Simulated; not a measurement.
All-electron atom: Hs1.5+ in [Rn] 5f14 7s2 6d(up 2.25, down 2.25) (fractional occupations, a model configuration). Calculated with a radial shooting solver on a logarithmic mesh with Libxc functionals: scalar-relativistic Kohn-Sham, PBEsol, spin-polarised, spherical densities, finite nucleus; Fermi nuclear charge, rms radius 5.97 fm (estimated from 0.836 A^(1/3) + 0.57 fm).

Unscreened Slater integrals over Kohn-Sham orbitals (eV). They are taken over the spin-up orbitals.

integral,value
"F0(6d,6d)",12.941
"F2(6d,6d)",6.8611
"F4(6d,6d)",4.5737
"F0(6d,7s)",10.821
"G2(6d,7s)",3.9753
"F0(6d,5f)",16.254
"F2(6d,5f)",4.7597
"F4(6d,5f)",2.3624
"G1(6d,5f)",1.7674
"G3(6d,5f)",1.5273
"G5(6d,5f)",1.2136
"F0(6d,6p)",15.029
"F2(6d,6p)",7.2303
"G1(6d,6p)",7.9862
"G3(6d,6p)",5.0184
"F0(7s,7s)",9.7192
"F0(7s,5f)",12.346
"G3(7s,5f)",0.56877
"F0(7s,6p)",11.750
"G1(7s,6p)",1.3689
"F0(5f,5f)",30.735
"F2(5f,5f)",15.574
"F4(5f,5f)",10.333
"F6(5f,5f)",7.6570
"F0(5f,6p)",22.241
"F2(5f,6p)",9.1151
"G2(5f,6p)",4.7277
"G4(5f,6p)",3.6953
"F0(6p,6p)",19.041
"F2(6p,6p)",10.437

Derived for the open shells (J is the average intra-shell exchange parameter used in DFT+U). 6d: Racah B = F2/49 - 5 F4/441 = 0.08817 eV, C = 35 F4/441 = 0.3630 eV, C/B = 4.12, F4/F2 = 0.667, J = (F2 + F4)/14 = 0.8168 eV.

Time and hardware: the calculation behind this took 0.8 s of wall time on one thread (processor not recorded).
